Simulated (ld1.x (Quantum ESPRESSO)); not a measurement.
## Scattering properties, TM potential for plutonium (Pu)

plutonium, norm-conserving Troullier–Martins (Kleinman–Bylander form), made with ld1.x (Quantum ESPRESSO) 7.5 (BP86, scalar-relativistic). Core [Xe] 4f14 5d10, reference 5f6 6s2 6p6 6d0 7s1 7p0 (charge +1). Waves: 6s (bound): rc 1.50 bohr; 6p (bound): rc 2.00 bohr; 6d (bound, empty): rc 3.35 bohr; 5f (bound): rc 1.00 bohr. Local part: all-electron potential smoothed inside 1.15 bohr (lloc = -2). Core correction: none.

Occupied shells without a wave of their own: 7s. They enter only through the test configuration that unscreens the potential.

The phase is arctan(r·u′/u) with u = r·R(r), unwrapped; energies in Ry, scanned from -6 to 5 Ry. A pole is an energy at which the radial function vanishes at the test radius. The pseudo phase is shifted by a multiple of π to meet the all-electron one at the reference energy, and phase errors are pseudo minus all-electron; the curves can meet again beyond the range given. Levels narrower than the energy grid can be missing from the lists of poles. n/a: not evaluated, since a narrow level or a reset projector energy made the automatic matching unsafe.

```json
{"channel": "s", "radius (bohr)": "3.67", "reference energy (Ry)": "-4.07", "poles, all-electron": "0.45", "poles, pseudo": "0.44", "unbroken range about the reference energy with phases within 0.05 rad": "n/a", "phase error 1 Ry above the reference energy (rad)": "n/a"}
{"channel": "p", "radius (bohr)": "3.67", "reference energy (Ry)": "-2.11", "poles, all-electron": "-2.06, 1.65", "poles, pseudo": "-2.06, -0.97, 1.81", "unbroken range about the reference energy with phases within 0.05 rad": "below -1.1", "phase error 1 Ry above the reference energy (rad)": "-0.053"}
{"channel": "d", "radius (bohr)": "3.67", "reference energy (Ry)": "-0.51", "poles, all-electron": "-0.07, 3.56", "poles, pseudo": "-0.08, 2.07, 4.42", "unbroken range about the reference energy with phases within 0.05 rad": "below 0.8", "phase error 1 Ry above the reference energy (rad)": "-0.015"}
{"channel": "f", "radius (bohr)": "3.67", "reference energy (Ry)": "-0.61", "poles, all-electron": "-0.57, 2.10", "poles, pseudo": "-0.57, 2.10", "unbroken range about the reference energy with phases within 0.05 rad": "the whole range", "phase error 1 Ry above the reference energy (rad)": "+0.001"}
```

Note: ghost states, extra bound levels that the all-electron valence spectrum of the same l lacks: s at -122.0 eV, p at -13.5 eV. A true bound ghost makes a file unfit for plane-wave use.

Phases in the f channel:

```tsv
E (Ry)	all-electron	pseudo
-6.00	1.460	1.460
-5.48	1.454	1.454
-4.96	1.448	1.448
-4.44	1.441	1.441
-3.92	1.433	1.433
-3.40	1.423	1.423
-2.88	1.410	1.410
-2.36	1.393	1.393
-1.84	1.369	1.369
-1.32	1.330	1.330
-0.80	1.210	1.210
-0.28	-1.870	-1.870
0.24	-2.149	-2.149
0.76	-3.522	-3.520
1.28	-4.458	-4.457
1.80	-4.652	-4.652
2.32	-4.749	-4.748
2.84	-4.836	-4.835
3.36	-4.985	-4.983
3.88	-5.728	-5.702
4.40	-7.449	-7.441
4.92	-7.695	-7.692
```

The phases are scanned on a grid, which can step over a narrow ghost, so a range of agreement may be shorter than given.

The run behind this took 11 s of wall time on one thread (processor not recorded).
